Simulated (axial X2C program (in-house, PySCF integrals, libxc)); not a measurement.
# McF⁻: from the spin-free to the two-component result

All values were computed with an axial X2C code built on PySCF integrals. Spin-free means the one-electron spin-free X2C Hamiltonian; two-component (2c) means X2C with spin–orbit coupling and atomic mean-field two-electron Coulomb and Gaunt terms, so the difference of the two also holds small scalar two-electron terms. Basis: Mc dyall-acv3z [15s17p12d9f1g], F dyall-av3z [7s6p3d2f] (cores contracted in-house); Gaussian nuclei, density fitting, unrestricted open shells. Masses: Mc 290 u (mass number), F 18.998 u.

Spin-free state: M_S = 1/2, Λ = 1 (beyond evenly filled blocks: π+α, π+β, π-α); fragments Mc + F-.

```csv
level,Re (Å),ωe (cm⁻¹),De (eV),μ (D)
PBE0,2.231,416.4,1.507,-3.38
HF,2.238,407.6,0.519,-4.01
MP2,2.254,408.4,1.080,n/a
CCSD,2.251,406.3,1.239,n/a
CCSD(T),2.256,405.0,1.253,n/a
B97-3,2.253,396.8,1.766,-3.46
```

Correlated methods: 13 electrons correlated (number of frozen shells: Mc 6 s, 5 p, 4 d, 2 f; F 1 s), 277 virtual spin orbitals or spinors in MP2, 90 natural virtuals in coupled cluster.

Dipoles are positive if F is the positive end and refer to the centre of mass.

(1) Within this multiplet, which Ω should lie lowest by the rule for regular and inverted multiplets?

Two-component determinant lowest at the distance of the search:

Ω = 3/2 (⟨Sz⟩ = 0.56, ⟨Lz⟩ = 0.94 at HF); fragments Mc + F-.

```
  level  Re (Å)  ωe (cm⁻¹)  De (eV)  μ (D)
   PBE0   2.443      279.6    1.359  -5.33
     HF   2.501      246.9    1.096  -6.07
    MP2   2.500      256.3    1.158    n/a
   CCSD   2.496      258.0    1.209    n/a
CCSD(T)   2.495      260.1    1.184    n/a
  B97-3   2.481      260.6    1.273  -5.37
```

(2) From the two tables, how do the constants change at the CCSD(T) level (2c against spin-free)?

Occupations by symmetry block were frozen at the best pattern of an incomplete PBE0 search. De is counted from the lowest determinant-based energies of the atoms at the same level, without counterpoise correction. Density functionals use the spin component along the axis (collinear). CCSD and (T) use frozen natural virtuals with an MP2 correction for the truncation; (T) itself is uncorrected, so its De runs slightly low. The highest occupied level is positive at some bond lengths even in Hartree–Fock (under at least one Hamiltonian), so the basis set holds the extra electron there; where that holds at Re the anion is at best weakly bound and its constants depend on the basis. Other states lie close and PBE0, whose exact exchange favours high spin, may order them wrongly; the determinant shown need not be the ground state. The nearest other spin-free determinant of the search, M_S = 3/2, Λ = 0, lies 0.013 eV up at the distance of the search. Without a current term, density functionals place determinants with orbital angular momentum somewhat too high. With the outer-core shells frozen, correlated bond lengths of heavy atoms tend to come out a few hundredths of an ångström too long. Hartree–Fock gets electron affinities wrong, so its lowest charge split need not be the true one.

Results:

(1) The open π shell holds three electrons, one hole, so the multiplet is inverted: Ω = Λ + 1/2 = 3/2. The PBE0 2c search agrees.

(2) At the CCSD(T) level Re rises by 0.239 Å and ωe goes down by 144.9 cm⁻¹; De changes by -0.069 eV.

Timing: 10 timed runs behind this (inputs of 2 atoms) took 14 to 92 s of wall time each (median 29 s), on one thread of Arm Neoverse N1. The hosts were shared with other jobs, which can slow a run.
